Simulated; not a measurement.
Relaxation of C2H8F2Si2 (intended: SMILES FC[SiH]([SiH3])CF; torsions set: F1-C2-Si3-Si4 = -60 deg, Si4-Si3-C5-F6 = 120 deg, C2-Si3-Si4-H10 = 60 deg). Method: PBE0/def2-TZVP, restricted.

Input:
```yaml
crystal:
  periodic: [false, false, false]
  atoms:
    - { symbol: F, position_ang: [-0.5398, 2.1371, 0.6805] }
    - { symbol: C, position_ang: [-0.9166, 0.9375, 1.2529] }
    - { symbol: Si, position_ang: [-0.1112, -0.4731, 0.3325] }
    - { symbol: Si, position_ang: [-0.757, -0.4352, -1.805] }
    - { symbol: C, position_ang: [1.7457, -0.302, 0.4245] }
    - { symbol: F, position_ang: [2.0716, 0.8287, 1.1486] }
    - { symbol: H, position_ang: [-0.596, 0.9173, 2.3147] }
    - { symbol: H, position_ang: [-2.0194, 0.832, 1.1974] }
    - { symbol: H, position_ang: [-0.514, -1.7487, 0.9423] }
    - { symbol: H, position_ang: [-0.354, 0.8413, -2.4132] }
    - { symbol: H, position_ang: [-0.1236, -1.5496, -2.5252] }
    - { symbol: H, position_ang: [-2.2192, -0.5731, -1.8713] }
    - { symbol: H, position_ang: [2.1741, -1.1959, 0.9225] }
    - { symbol: H, position_ang: [2.1595, -0.2163, -0.6012] }
basis:
  gaussian: { orbitals: def2-TZVP }
hamiltonian:
  xc: pbe0
magnetization:
  spin_polarized: false
relax:
  f_tol: 0.004
  max_steps: 150
  escape_saddle: false
```

Output:

```
[...]
relax step  11: F+E_penalty+E_count = -23382.05590170 eV  Δ(F+E_penalty+E_count) = -2.206e-3 eV  max|allowed force component| = 2.522e-1 eV/Å  Δτ_max = 0.1008 Å  (30 SCF iters, accepted)
these checks for a lower state are left out or cut short: starts, cluster_reference, orbital_swaps, neighbouring_geometries, increment
integrals: 0.20 GiB planned
1560 factors; their error is unknown
mean field: 1.68 GiB planned
mean field -23382.05789449 eV, -859.2747786946 hartree, gradient 1.9e-5 eV, S^2 0.000000; 0 other end points of the search recorded, 0 dependent functions left out
the calculation of the forces begins
reference -23382.05793125 eV, -859.2747800455 hartree; 33, 33 occupied and 213, 213 virtual orbitals, 1560 factors
relax step  12: F+E_penalty+E_count = -23382.05789449 eV  Δ(F+E_penalty+E_count) = -1.993e-3 eV  max|allowed force component| = 2.411e-1 eV/Å  Δτ_max = 0.0281 Å  (30 SCF iters, accepted)
these checks for a lower state are left out or cut short: starts, cluster_reference, orbital_swaps, neighbouring_geometries, increment
integrals: 0.20 GiB planned
1560 factors; their error is unknown
mean field: 1.69 GiB planned
mean field evaluation 96: about -23381.9771 eV, gradient 1.2e0 eV
mean field -23382.05934560 eV, -859.2748320216 hartree, gradient 2.0e-5 eV, S^2 0.000000; 0 other end points of the search recorded, 0 dependent functions left out
the calculation of the forces begins
reference -23382.05938231 eV, -859.2748333709 hartree; 33, 33 occupied and 213, 213 virtual orbitals, 1560 factors
relax step  13: F+E_penalty+E_count = -23382.05934560 eV  Δ(F+E_penalty+E_count) = -1.451e-3 eV  max|allowed force component| = 1.597e-2 eV/Å  Δτ_max = 0.0158 Å  (30 SCF iters, accepted)
these checks for a lower state are left out or cut short: starts, cluster_reference, orbital_swaps, neighbouring_geometries, increment
integrals: 0.20 GiB planned
1560 factors; their error is unknown
mean field: 1.69 GiB planned
mean field -23382.05959021 eV, -859.2748410111 hartree, gradient 2.0e-5 eV, S^2 0.000000; 0 other end points of the search recorded, 0 dependent functions left out
the calculation of the forces begins
reference -23382.05962692 eV, -859.2748423599 hartree; 33, 33 occupied and 213, 213 virtual orbitals, 1560 factors
relax step  14: F+E_penalty+E_count = -23382.05959021 eV  Δ(F+E_penalty+E_count) = -2.446e-4 eV  max|allowed force component| = 6.038e-3 eV/Å  Δτ_max = 0.0288 Å  (30 SCF iters, accepted)
these checks for a lower state are left out or cut short: starts, cluster_reference, orbital_swaps, neighbouring_geometries, increment
integrals: 0.20 GiB planned
1560 factors; their error is unknown
mean field: 1.68 GiB planned
mean field -23382.05969954 eV, -859.2748450286 hartree, gradient 2.0e-5 eV, S^2 0.000000; 0 other end points of the search recorded, 0 dependent functions left out
the calculation of the forces begins
reference -23382.05973624 eV, -859.2748463775 hartree; 33, 33 occupied and 213, 213 virtual orbitals, 1560 factors
relax step  15: F+E_penalty+E_count = -23382.05969954 eV  Δ(F+E_penalty+E_count) = -1.093e-4 eV  max|allowed force component| = 2.068e-2 eV/Å  Δτ_max = 0.0527 Å  (29 SCF iters, accepted)
these checks for a lower state are left out or cut short: starts, cluster_reference, orbital_swaps, neighbouring_geometries, increment
integrals: 0.20 GiB planned
1560 factors; their error is unknown
mean field: 1.68 GiB planned
mean field -23382.05975026 eV, -859.2748468928 hartree, gradient 2.0e-5 eV, S^2 0.000000; 0 other end points of the search recorded, 0 dependent functions left out
the calculation of the forces begins
reference -23382.05978698 eV, -859.2748482420 hartree; 33, 33 occupied and 213, 213 virtual orbitals, 1560 factors
relax step  16: F+E_penalty+E_count = -23382.05975026 eV  Δ(F+E_penalty+E_count) = -5.073e-5 eV  max|allowed force component| = 1.340e-2 eV/Å  Δτ_max = 0.0099 Å  (31 SCF iters, accepted)
these checks for a lower state are left out or cut short: starts, cluster_reference, orbital_swaps, neighbouring_geometries, increment
integrals: 0.20 GiB planned
1560 factors; their error is unknown
mean field: 1.68 GiB planned
mean field evaluation 128: about -23382.0598 eV, gradient 3.6e-3 eV
mean field -23382.05979378 eV, -859.2748484921 hartree, gradient 2.0e-5 eV, S^2 0.000000; 0 other end points of the search recorded, 0 dependent functions left out
the calculation of the forces begins
reference -23382.05983049 eV, -859.2748498410 hartree; 33, 33 occupied and 213, 213 virtual orbitals, 1560 factors
relax step  17: F+E_penalty+E_count = -23382.05979378 eV  Δ(F+E_penalty+E_count) = -4.352e-5 eV  max|allowed force component| = 6.691e-3 eV/Å  Δτ_max = 0.0064 Å  (31 SCF iters, accepted)
these checks for a lower state are left out or cut short: starts, cluster_reference, orbital_swaps, neighbouring_geometries, increment
integrals: 0.20 GiB planned
1560 factors; their error is unknown
mean field: 1.68 GiB planned
mean field -23382.05981051 eV, -859.2748491067 hartree, gradient 2.0e-5 eV, S^2 0.000000; 0 other end points of the search recorded, 0 dependent functions left out
the calculation of the forces begins
reference -23382.05984721 eV, -859.2748504557 hartree; 33, 33 occupied and 213, 213 virtual orbitals, 1560 factors
relax step  18: F+E_penalty+E_count = -23382.05981051 eV  Δ(F+E_penalty+E_count) = -1.672e-5 eV  max|allowed force component| = 2.085e-3 eV/Å  Δτ_max = 0.0062 Å  (31 SCF iters, accepted)
these checks for a lower state are left out or cut short: starts, cluster_reference, orbital_swaps, neighbouring_geometries, increment
integrals: 0.20 GiB planned
1560 factors; their error is unknown
mean field: 1.68 GiB planned
mean field -23382.05982278 eV, -859.2748495576 hartree, gradient 2.0e-5 eV, S^2 0.000000; 0 other end points of the search recorded, 0 dependent functions left out
the calculation of the forces begins
reference -23382.05985949 eV, -859.2748509067 hartree; 33, 33 occupied and 213, 213 virtual orbitals, 1560 factors
relax step  19: F+E_penalty+E_count = -23382.05982278 eV  Δ(F+E_penalty+E_count) = -1.227e-5 eV  max|allowed force component| = 4.539e-3 eV/Å  Δτ_max = 0.0114 Å  (30 SCF iters, accepted)
these checks for a lower state are left out or cut short: starts, cluster_reference, orbital_swaps, neighbouring_geometries, increment
integrals: 0.20 GiB planned
1560 factors; their error is unknown
mean field: 1.68 GiB planned
mean field -23382.05982649 eV, -859.2748496942 hartree, gradient 2.0e-5 eV, S^2 0.000000; 0 other end points of the search recorded, 0 dependent functions left out
the calculation of the forces begins
reference -23382.05986321 eV, -859.2748510434 hartree; 33, 33 occupied and 213, 213 virtual orbitals, 1560 factors
relax step  20: F+E_penalty+E_count = -23382.05982649 eV  Δ(F+E_penalty+E_count) = -3.716e-6 eV  max|allowed force component| = 2.875e-3 eV/Å  Δτ_max = 0.0058 Å  (31 SCF iters, accepted)
integrals: 0.20 GiB planned
1560 factors; their error is unknown
mean field: 1.68 GiB planned
mean field evaluation 160: about -23381.9819 eV, gradient 1.4e-1 eV
mean field -23382.05982649 eV, -859.2748496942 hartree, gradient 6.0e-5 eV, S^2 0.000000; 1 other end points of the search recorded, 0 dependent functions left out
the calculation of the forces begins
reference -23382.05986321 eV, -859.2748510434 hartree; 33, 33 occupied and 213, 213 virtual orbitals, 1560 factors
Total energy: -23382.05986321 eV, -859.2748510434 hartree
Atom 0 at    -0.681129     2.212018     0.499514 Å, force    -0.000171     0.000509    -0.000737 eV/Å
Atom 1 at    -0.917227     1.048014     1.228329 Å, force     0.000256     0.000326     0.002875 eV/Å
Atom 2 at    -0.108381    -0.435664     0.361122 Å, force    -0.000664    -0.001256     0.000891 eV/Å
Atom 3 at    -0.794391    -0.575839    -1.878481 Å, force     0.000769     0.001192     0.000948 eV/Å
Atom 4 at     1.778217    -0.248025     0.464537 Å, force    -0.001277     0.001973    -0.000030 eV/Å
Atom 5 at     2.176596    -0.187968     1.797948 Å, force    -0.000264    -0.000339    -0.000172 eV/Å
Atom 6 at    -0.500435     1.185678     2.231545 Å, force    -0.000340    -0.000628    -0.001633 eV/Å
Atom 7 at    -1.999830     0.919065     1.326114 Å, force     0.000222    -0.000191    -0.000251 eV/Å
Atom 8 at    -0.513963    -1.660553     1.107483 Å, force     0.000424     0.000456     0.000069 eV/Å
Atom 9 at    -0.295220     0.585667    -2.660536 Å, force     0.000043     0.000517    -0.001150 eV/Å
Atom 10 at    -0.268418    -1.824286    -2.494680 Å, force     0.000471    -0.001102    -0.000561 eV/Å
Atom 11 at    -2.280164    -0.602129    -1.945651 Å, force    -0.001131     0.000003    -0.000119 eV/Å
Atom 12 at     2.296655    -1.088376    -0.008396 Å, force     0.000894    -0.001289     0.000021 eV/Å
Atom 13 at     2.107792     0.672400    -0.028847 Å, force     0.000767    -0.000172    -0.000151 eV/Å
Dipole moment:    -0.124756    -0.232631    -0.122073 e Å
```

Vibrations at the relaxed geometry, end of the output:

```
Atom 6 at    -0.500435     1.185678     2.231545 Å, force    -0.000356    -0.000590    -0.001611 eV/Å
Atom 7 at    -1.999830     0.919065     1.326115 Å, force     0.000229    -0.000203    -0.000188 eV/Å
Atom 8 at    -0.513963    -1.660554     1.107483 Å, force     0.000455     0.000463     0.000075 eV/Å
Atom 9 at    -0.295220     0.585667    -2.660536 Å, force     0.000040     0.000517    -0.001144 eV/Å
Atom 10 at    -0.268418    -1.824286    -2.494680 Å, force     0.000450    -0.001094    -0.000584 eV/Å
Atom 11 at    -2.280164    -0.602129    -1.945651 Å, force    -0.001137     0.000042    -0.000107 eV/Å
Atom 12 at     2.296655    -1.088376    -0.008396 Å, force     0.000897    -0.001292     0.000023 eV/Å
Atom 13 at     2.107791     0.672400    -0.028847 Å, force     0.000768    -0.000156    -0.000143 eV/Å
Dipole moment:    -0.124756    -0.232635    -0.122067 e Å
Vibrations: 51.43 71.73 79.46 98.11 112.79 158.68 277.35 316.59 422.05 496.24 503.21 613.79 657.80 697.85 779.96 799.56 856.00 879.93 935.55 939.46 1052.17 1054.36 1242.62 1250.75 1305.06 1316.49 1460.60 1463.18 2204.32 2216.58 2225.58 2232.50 3045.84 3047.19 3099.98 3101.78 cm⁻¹, zero-point energy 2.545802 eV
```

Outcome: the intended bonds are there; minimum. Bonds are judged by distance (1.2 times the sum of covalent radii, 1.32 for bridging hydrogen, 1.5 where pieces are held stiffly; atoms across a flat four-ring of two O, N, S or halogen bridges, and doubly bridged s-block atoms, are not joined).
